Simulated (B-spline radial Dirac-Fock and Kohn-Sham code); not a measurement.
Binding energies of Am⁸³⁺

System: the Am⁸³⁺ ion, [Ne] 3s2; nuclear rms radius 5.9048 fm (A = 243).

The run's input, task.json:

```json
{"items": [{
  "Z": 95,
  "q": 83,
  "cfg": [[1, 0, 2], [2, 0, 2], [2, 1, 6], [3, 0, 2]],
  "A": 243,
  "rrms": 5.9048,
  "do": ["binding"]
}]}
```

Run with: `python xray_run.py task.json out`

Method: Dirac-Fock (average of configuration) total-energy differences with a finite nucleus, the Breit interaction including its frequency dependence, and self-energy and vacuum-polarisation corrections. Computed with an atomic code on a B-spline grid. The model has no electron correlation. Energies are counted from the vacuum level.

All terms are in eV, carry their sign (relaxation lowers the binding energy) and add up to the binding energy; ⟨r⟩ is the mean radius of the orbital in the initial state.

```tsv
subshell	−ε (Koopmans)	relaxation	Breit	QED	binding energy	⟨r⟩ (bohr)
1s	134470.0	-32.06	-517.26	-288.75	133631.9	0.013
2s	32074.6	-4.52	-63.06	-50.45	31956.6	0.053
2p1/2	31319.7	-7.42	-106.66	-5.44	31200.2	0.043
2p3/2	26692.7	-4.48	-52.02	-7.46	26628.8	0.053
3s	13032.8	-0.30	-16.35	-13.86	13002.3	0.130
```

For the deepest level, K (1s), the Breit terms make up -0.387 % of the binding energy, QED -0.216 % and orbital relaxation -0.024 %.

Going to the tabulated ground configuration of the next ion removes an electron from M1 (3s), computed at 13002.3 eV. NIST lists 13000 ± 190 eV as the ionisation energy of this species (theoretical), -2.31 eV from the computed value, within the stated uncertainty.
